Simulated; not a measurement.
```yaml
crystal:
  periodic: [false, false, false]
  atoms:
    - {symbol: Zn, position_ang: [0.002369, 0.002917, -0.000018]}
    - {symbol: C, position_ang: [0.004199, 0.011413, 1.890063]}
    - {symbol: N, position_ang: [-0.000596, 0.015447, 3.050969]}
    - {symbol: C, position_ang: [-0.001089, -0.009290, -1.890076]}
    - {symbol: N, position_ang: [-0.004883, -0.020487, -3.050939]}
basis:
  gaussian: {orbitals: aug-cc-pVDZ}
hamiltonian: {xc: {name: wPBEh}}
scf: {omitted_lower_state_checks: [starts]}
output: {forces: true}
```

```sh
$ dft run in.yaml --threads 4 --pin off --events-out ev --progress --plain --max-ram 3916MiB
```

Output, abridged:

```
Functional definition: wPBEh
1563 factors; integrals over basis functions are off by at most 5.3e-4 eV
166 factors; integrals over basis functions are off by at most 3.5e-6 eV
mean field evaluation 1: about -53449.2782 eV, gradient 8.2e1 eV
mean field evaluation 2: about -53371.9753 eV, gradient 2.0e2 eV
mean field evaluation 4: about -53460.2423 eV, gradient 3.3e1 eV
mean field evaluation 8: about -53462.2701 eV, gradient 3.0e-1 eV
mean field evaluation 16: about -53462.2819 eV, gradient 2.2e-5 eV
mean field -53462.28192437 eV, -1964.7026226843 hartree, gradient 2.3e-5 eV, S^2 0.000000; 0 other end points of the search recorded, 0 dependent functions left out
reference -53462.28198788 eV, -1964.7026250183 hartree; 28, 28 occupied and 123, 123 virtual orbitals, 1563 factors
Total energy: -53462.28198788 eV, -1964.7026250183 hartree
Atom 0 at     0.002369     0.002917    -0.000018 Å, force     0.002354    -0.001472     0.000012 eV/Å
Atom 1 at     0.004199     0.011413     1.890063 Å, force    -0.004947    -0.001305    -0.461432 eV/Å
Atom 2 at    -0.000596     0.015447     3.050969 Å, force     0.002675     0.001597     0.288156 eV/Å
Atom 3 at    -0.001089    -0.009290    -1.890076 Å, force    -0.000229     0.001720     0.461372 eV/Å
Atom 4 at    -0.004883    -0.020487    -3.050939 Å, force     0.000147    -0.000540    -0.288107 eV/Å
Dipole moment:     0.003032     0.003583    -0.000021 e Å
Checks for a lower state left out: starts
```

Hardware: 4 threads of Arm Neoverse V1 on a shared host. Wall time 4 s.
